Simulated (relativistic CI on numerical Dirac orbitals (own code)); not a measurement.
One change at a time: Md⁵³⁺

Base calculation: Dirac-Coulomb-Breit CI, separate exchange-only KLI orbitals for each configuration, QED by a radiative potential, unscaled Slater integrals.

Configurations in the expansion (outside the closed core [Ar] 3d10): 4s2.4p6.4d10.4f2, 4s2.4p6.4d9.4f3, 4s2.4p5.4d10.4f3, 4s2.4p6.4d10.4f.5s, 4s2.4p6.4d10.4f.5p, 4s.4p6.4d10.4f3, 4s2.4p6.4d10.5s2, 4s2.4p6.4d9.4f2.5s, 4s2.4p6.4d10.4f.5d, 4s2.4p6.4d10.5s.5p, 4s2.4p6.4d9.4f.5s2, 4s2.4p6.4d10.5p2, 4s2.4p6.4d10.5s.5d, 4s2.4p6.4d9.4f2.5p, 4s2.4p6.4d10.4f.5f, 4p6.4d10.4f4. Levels of other configurations are missing.

Variants: (1) QED terms removed; (2) only the first configuration. Shifts of the energy above 4s2.4p6.4d10.4f2 3H_4, in cm⁻¹, for the lowest level and the first level of each name with at least 55 % of one term (blank where a level changes its place among those of its configuration and J or its character, or is not in the variant):

```csv
Level,Base,Δ(1),Δ(2)
4s2.4p6.4d10.4f2 3H_4,0,0,0
4s2.4p6.4d10.4f2 3F_2,44385,-10,+1918
4s2.4p6.4d10.4f2 3P_0,162640,-33,+3654
4s2.4p6.4d10.4f2 3H_5,201417,-675,+24
4s2.4p6.4d10.4f2 3F_3,227283,-673,+1185
4s2.4p6.4d10.4f2 1I_6,279467,-714,+1429
4s2.4p6.4d10.4f2 3P_1,318228,-670,+4046
4s2.4p6.4d10.4f2 3H_6,433307,-1310,+776
4s2.4p6.4d10.4f2 3F_4,436647,-1351,+594
4s2.4p6.4d10.4f2 1S_0,626157,-1310,+2658
4s2.4p6.4d9.4f3 5G°_2,2723324,+1597,
4s2.4p6.4d9.4f3 5D°_0,2829682,+1556,
```

At this charge energies of transitions that change n are usually good to better than 1 %, and those within a shell (Δn = 0) to a few per cent.

Ionisation energy from the two ground configurations alone: base 3008.13 eV. The NIST ASD value (theoretical) is 2950 eV.

LS names give the leading component of a level, which can be under half, so a name can repeat, a term be missing and a line seem to break the LS rules.

Timing: 3 timed runs behind this took 0.09 to 1.6 s of wall time each, on one thread (processor not recorded).
